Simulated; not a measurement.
`F[CH2][Zn][F]` + HBr → `[F][Zn][Br]` + `CF`  (ligand exchange at a Zn–C bond)

Isolated molecules relaxed with PBE0-D4/def2-TZVP; ΔE leaves out vibrations. CCSD(T)/CBS is the MP2 limit (def2-TZVPP, def2-QZVPP) plus CCSD(T) − MP2 in def2-TZVPP, frozen cores. This one scheme is used for every species. Functionals use def2-TZVPP. For Br outer-core shells are correlated without core-valence functions, which leaves a few kJ/mol of doubt a bond. Scalar relativity is left out up to krypton. One conformer a species, not always the lowest.

| level | ΔE (kJ/mol) | difference from CCSD(T)/CBS |
| --- | --- | --- |
| LDA (SPW92) | -138.6 | 36.0 |
| BLYP-D4 | -146.1 | 28.5 |
| PBE0-D4 | -164.5 | 10.1 |
| ωB97X-V | -166.5 | 8.1 |
| B2PLYP | -165.5 | 9.1 |
| PBE-QIDH | -174.7 | -0.1 |
| PBE | -147.5 | 27.1 |
| PBE0 | -164.9 | 9.7 |
| BHLYP | -180.8 | -6.2 |
| LC-ωPBE | -163.1 | 11.5 |
| CCSD/def2-SVP | -180.1 | -5.5 |
| CCSD(T)/def2-SVP | -176.2 | -1.6 |
| CCSD(T)/def2-TZVPP | -165.2 | 9.4 |
| MP2/def2-QZVPP | -172.6 | 2.0 |
| HF/CBS(def2) | -215.6 | -41.0 |
| CCSD/CBS(def2) | -179.7 | -5.1 |
| CCSD(T)/CBS | -174.6 | 0 |

Largest T1 diagnostic among the species: 0.016.

In def2-TZVPP, CCSD(T) changes the Hartree–Fock value by +46.5 kJ/mol (the triples alone add +5.2 kJ/mol) and MP2 by +45.7 kJ/mol. From r2SCAN to r2SCAN0 (25 % exact exchange), in def2-TZVPP and without D4, ΔE moves by −12.5 kJ/mol.

Wall-clock times of runs on species here (2 to 6 atoms): CCSD(T)/def2-SVP single point (2 runs), 0.25 to 0.45 s each on 2 threads; PBE0-D4/def2-TZVP vibrational analysis (4 runs), 3.5 to 56 s each on 2 to 4 threads. They ran on AMD EPYC 7R13 or Arm Neoverse V1 (where recorded). Some hosts were shared, so the times are rough. The program was a development build.
